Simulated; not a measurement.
# Nudged elastic band run: BCl2FH2

Input:

```yaml
crystal:
  periodic: [false, false, false]
  atoms:
    - { symbol: B, position_ang: [-0.006807, 0.523167, -0.076326] }
    - { symbol: F, position_ang: [-0.009374, 0.831322, 1.216104] }
    - { symbol: Cl, position_ang: [1.527763, 0.351766, -0.918573] }
    - { symbol: Cl, position_ang: [-1.538993, 0.298285, -0.911239] }
    - { symbol: H, position_ang: [0.075438, -2.447102, 0.80541] }
    - { symbol: H, position_ang: [0.063372, -2.083337, 1.478825] }
basis:
  gaussian: { orbitals: def2-SVP }
hamiltonian:
  xc: revpbe
  dispersion: d4
neb:
  order_check: false
  images: 5
  f_tol: 0.05
  max_iterations: 60
  final_atoms:
    - { symbol: B, position_ang: [0.01709392, -0.48767565, -0.51483497] }
    - { symbol: F, position_ang: [0.0163944, -0.01498499, 2.0264511] }
    - { symbol: Cl, position_ang: [1.52550859, 0.30600471, -0.93154047] }
    - { symbol: Cl, position_ang: [-1.52776215, 0.23913512, -0.91992546] }
    - { symbol: H, position_ang: [0.04350834, -1.6179863, -0.0755202] }
    - { symbol: H, position_ang: [0.0366559, -0.9503919, 2.00957101] }
  initial_path:
    images:
      - { positions_ang: [[-0.006807, 0.523167, -0.076326], [-0.009374, 0.831322, 1.216104], [1.527763, 0.351766, -0.918573], [-1.538993, 0.298285, -0.911239], [0.075438, -2.447102, 0.80541], [0.063372, -2.083337, 1.478825]] }
      - { positions_ang: [[-0.00467959, 0.3514441, -0.04650121], [-0.00659923, 0.53965281, 1.37151876], [1.55541596, 0.24743261, -0.91762918], [-1.5629538, 0.21045494, -0.91318287], [0.07144459, -2.10419691, 0.68328398], [0.05877106, -1.77068655, 1.41671153]] }
      - { positions_ang: [[-0.00255218, 0.1797212, -0.01667642], [-0.00382446, 0.24798363, 1.52693353], [1.58306892, 0.14309922, -0.91668537], [-1.58691459, 0.12262488, -0.91512675], [0.06745119, -1.76129183, 0.56115796], [0.05417011, -1.4580361, 1.35459805]] }
      - { positions_ang: [[-0.00042476, 0.0079983, 0.01314836], [-0.00104969, -0.04368556, 1.68234829], [1.61072189, 0.03876583, -0.91574155], [-1.61087539, 0.03479483, -0.91707062], [0.06345778, -1.41838674, 0.43903194], [0.04956917, -1.14538565, 1.29248458]] }
      - { positions_ang: [[0.0054148, -0.15722635, -0.16284608], [0.00476501, -0.0341187, 1.79704922], [1.58231745, 0.12784545, -0.92100786], [-1.58317098, 0.10290826, -0.91802223], [0.05680797, -1.48491993, 0.26751456], [0.04526475, -1.08038773, 1.53151339]] }
      - { positions_ang: [[0.01125436, -0.322451, -0.33884052], [0.01057971, -0.02455184, 1.91175016], [1.55391302, 0.21692508, -0.92627417], [-1.55546656, 0.17102169, -0.91897385], [0.05015816, -1.55145311, 0.09599718], [0.04096032, -1.01538981, 1.7705422]] }
      - { positions_ang: [[0.01709392, -0.48767565, -0.51483497], [0.0163944, -0.01498499, 2.0264511], [1.52550859, 0.30600471, -0.93154047], [-1.52776215, 0.23913512, -0.91992546], [0.04350834, -1.6179863, -0.0755202], [0.0366559, -0.9503919, 2.00957101]] }
```

Command:

```bash
$ dft run input.yaml --threads 1 --pin off --max-ram 2048MiB --backend cpu --events-out ev --progress --plain --runs-dir out
```

Output, in part (warnings, iteration lines, the closing report on the highest movable image, with atoms numbered from 0):

```
NEB end point (image 0): max|allowed force component| = 2.531e-2 eV/Å (the criterion of neb.relax_end_points is 1.000e-2)
NEB end point (image 6): max|allowed force component| = 5.311e-3 eV/Å (the criterion of neb.relax_end_points is 1.000e-2)
NEB iter   1: max|band force component| = 4.304e0 eV/Å  barrier→ = 3.1399 eV  barrier← = 1.8164 eV  Δτ_max = 0.2000 Å  (178 SCF iters)
NEB iter   2: max|band force component| = 2.282e0 eV/Å  barrier→ = 1.9721 eV  barrier← = 0.6486 eV  Δτ_max = 0.2000 Å  (160 SCF iters)
NEB iter   3: max|band force component| = 6.012e0 eV/Å  barrier→ = 1.7821 eV  barrier← = 0.4586 eV  Δτ_max = 0.0997 Å  (154 SCF iters)
NEB iter   4: max|band force component| = 3.518e0 eV/Å  barrier→ = 1.8561 eV  barrier← = 0.5326 eV  Δτ_max = 0.1061 Å  (137 SCF iters)
NEB iter   5: max|band force component| = 7.141e-1 eV/Å  barrier→ = 1.8483 eV  barrier← = 0.5247 eV  Δτ_max = 0.1955 Å  (140 SCF iters)
NEB iter   6: max|band force component| = 3.039e0 eV/Å  barrier→ = 1.8504 eV  barrier← = 0.5268 eV  Δτ_max = 0.0728 Å  (142 SCF iters)
NEB iter   7: max|band force component| = 1.611e0 eV/Å  barrier→ = 1.8301 eV  barrier← = 0.5066 eV  Δτ_max = 0.1613 Å  (135 SCF iters)
NEB iter   8: max|band force component| = 1.138e0 eV/Å  barrier→ = 1.8315 eV  barrier← = 0.5080 eV  Δτ_max = 0.1877 Å  (142 SCF iters)
NEB iter   9: max|band force component| = 1.918e0 eV/Å  barrier→ = 1.8331 eV  barrier← = 0.5096 eV  Δτ_max = 0.0977 Å  (140 SCF iters)
NEB iter  10: max|band force component| = 7.523e-1 eV/Å  barrier→ = 1.8248 eV  barrier← = 0.5013 eV  Δτ_max = 0.1891 Å  (137 SCF iters)
NEB iter  11: max|band force component| = 2.024e0 eV/Å  barrier→ = 1.8485 eV  barrier← = 0.5250 eV  Δτ_max = 0.1023 Å  (138 SCF iters)
NEB iter  12: max|band force component| = 5.913e-1 eV/Å  barrier→ = 1.8168 eV  barrier← = 0.4933 eV  Δτ_max = 0.0591 Å  (139 SCF iters)
NEB iter  13: max|band force component| = 4.003e-1 eV/Å  barrier→ = 1.8195 eV  barrier← = 0.4960 eV  CI = image 4  Δτ_max = 0.1421 Å  (132 SCF iters)
NEB iter  14: max|band force component| = 6.701e0 eV/Å  barrier→ = 1.8488 eV  barrier← = 0.5253 eV  CI = image 4  Δτ_max = 0.0753 Å  (138 SCF iters)
NEB iter  15: max|band force component| = 6.222e-1 eV/Å  barrier→ = 1.8601 eV  barrier← = 0.5366 eV  CI = image 4  Δτ_max = 0.0949 Å  (138 SCF iters)
NEB iter  16: max|band force component| = 4.490e-1 eV/Å  barrier→ = 1.8602 eV  barrier← = 0.5367 eV  CI = image 4  Δτ_max = 0.1446 Å  (135 SCF iters)
NEB iter  17: max|band force component| = 1.469e0 eV/Å  barrier→ = 1.8597 eV  barrier← = 0.5362 eV  CI = image 4  Δτ_max = 0.0744 Å  (125 SCF iters)
NEB iter  18: max|band force component| = 4.120e-1 eV/Å  barrier→ = 1.8597 eV  barrier← = 0.5361 eV  CI = image 4  Δτ_max = 0.1446 Å  (134 SCF iters)
NEB iter  19: max|band force component| = 1.261e0 eV/Å  barrier→ = 1.8597 eV  barrier← = 0.5362 eV  CI = image 4  Δτ_max = 0.0747 Å  (135 SCF iters)
NEB iter  20: max|band force component| = 4.364e-1 eV/Å  barrier→ = 1.8597 eV  barrier← = 0.5362 eV  CI = image 4  Δτ_max = 0.1420 Å  (100 SCF iters)
NEB iter  21: max|band force component| = 1.651e0 eV/Å  barrier→ = 1.8597 eV  barrier← = 0.5362 eV  CI = image 4  Δτ_max = 0.0708 Å  (116 SCF iters)
NEB iter  22: max|band force component| = 5.623e-1 eV/Å  barrier→ = 1.8597 eV  barrier← = 0.5362 eV  CI = image 4  Δτ_max = 0.0725 Å  (116 SCF iters)
NEB iter  23: max|band force component| = 1.220e-1 eV/Å  barrier→ = 1.8597 eV  barrier← = 0.5362 eV  CI = image 4  Δτ_max = 0.1426 Å  (111 SCF iters)
NEB iter  24: max|band force component| = 1.373e0 eV/Å  barrier→ = 1.8597 eV  barrier← = 0.5362 eV  CI = image 4  Δτ_max = 0.0722 Å  (114 SCF iters)
NEB iter  25: max|band force component| = 7.259e-1 eV/Å  barrier→ = 1.8597 eV  barrier← = 0.5362 eV  CI = image 4  Δτ_max = 0.1510 Å  (114 SCF iters)
NEB iter  26: max|band force component| = 1.265e0 eV/Å  barrier→ = 1.8597 eV  barrier← = 0.5362 eV  CI = image 4  Δτ_max = 0.0753 Å  (114 SCF iters)
NEB iter  27: max|band force component| = 4.206e-1 eV/Å  barrier→ = 1.8597 eV  barrier← = 0.5362 eV  CI = image 4  Δτ_max = 0.1434 Å  (112 SCF iters)
NEB iter  28: max|band force component| = 1.334e0 eV/Å  barrier→ = 1.8597 eV  barrier← = 0.5362 eV  CI = image 4  Δτ_max = 0.0738 Å  (114 SCF iters)
NEB iter  29: max|band force component| = 4.159e-1 eV/Å  barrier→ = 1.8597 eV  barrier← = 0.5362 eV  CI = image 4  Δτ_max = 0.1455 Å  (96 SCF iters)
NEB iter  30: max|band force component| = 1.538e0 eV/Å  barrier→ = 1.8597 eV  barrier← = 0.5362 eV  CI = image 4  Δτ_max = 0.0747 Å  (101 SCF iters)
NEB iter  31: max|band force component| = 1.004e0 eV/Å  barrier→ = 1.8597 eV  barrier← = 0.5362 eV  CI = image 4  Δτ_max = 0.0732 Å  (111 SCF iters)
NEB iter  32: max|band force component| = 4.407e-1 eV/Å  barrier→ = 1.8597 eV  barrier← = 0.5362 eV  CI = image 4  Δτ_max = 0.0753 Å  (110 SCF iters)
NEB iter  33: max|band force component| = 2.667e0 eV/Å  barrier→ = 1.8597 eV  barrier← = 0.5362 eV  CI = image 4  Δτ_max = 0.0375 Å  (95 SCF iters)
NEB iter  34: max|band force component| = 5.264e-1 eV/Å  barrier→ = 1.8597 eV  barrier← = 0.5362 eV  CI = image 4  Δτ_max = 0.0328 Å  (96 SCF iters)
NEB iter  35: max|band force component| = 5.636e-2 eV/Å  barrier→ = 1.8597 eV  barrier← = 0.5362 eV  CI = image 4  Δτ_max = 0.0206 Å  (96 SCF iters)
NEB iter  36: max|band force component| = 1.231e-1 eV/Å  barrier→ = 1.8597 eV  barrier← = 0.5362 eV  CI = image 4  Δτ_max = 0.0101 Å  (86 SCF iters)
NEB iter  37: max|band force component| = 2.528e-2 eV/Å  barrier→ = 1.8597 eV  barrier← = 0.5362 eV  CI = image 4  Δτ_max = 0.0000 Å  (217 SCF iters)
Total energy: -28456.45753778 eV, -1045.7555260337 hartree
Atom 0 at     0.014742    -0.299840    -0.030231 Å, force     0.000013     0.000001    -0.000001 eV/Å
Atom 1 at     0.016991     0.078634     1.581953 Å, force     0.000001     0.000005    -0.000001 eV/Å
Atom 2 at     1.547909     0.188175    -0.780014 Å, force    -0.000004     0.000000     0.000002 eV/Å
Atom 3 at    -1.543182     0.132893    -0.762724 Å, force    -0.000004    -0.000001     0.000001 eV/Å
Atom 4 at     0.039761    -1.587308     0.325562 Å, force    -0.000001    -0.000000    -0.000001 eV/Å
Atom 5 at     0.035178    -1.038452     1.259655 Å, force    -0.000004    -0.000005     0.000002 eV/Å
Dipole moment:     0.006867    -0.321972     0.197822 e Å
```

The forces met the threshold. A vibrational analysis at the climbing image gives one clearly imaginary mode, 977i cm⁻¹: a first-order saddle point. The orbitals stay closed-shell, which can raise the energy where a bond breaks towards radicals; this wasn't checked here.

Final band (atoms are numbered from 1 in the order of the input):

| image | path coordinate (Å) | energy (eV) | B1–F2 (Å) | H5–H6 (Å) | B1–H5 (Å) |
| --- | --- | --- | --- | --- | --- |
| 0 | 0.00 | 0.00 | 1.33 | 0.77 | 3.10 |
| 1 | 0.51 | 0.04 | 1.33 | 0.76 | 2.63 |
| 2 | 1.03 | 0.22 | 1.34 | 0.76 | 2.17 |
| 3 | 1.54 | 0.89 | 1.40 | 0.81 | 1.66 |
| 4 | 2.06 | 1.86 | 1.66 | 1.08 | 1.34 |
| 5 | 2.64 | 1.41 | 2.19 | 1.59 | 1.23 |
| 6 | 3.21 | 1.32 | 2.58 | 2.19 | 1.21 |

Run time: 4.5 min on 1 thread of Arm Neoverse V2, on a shared host, peak memory 0.12 GiB.
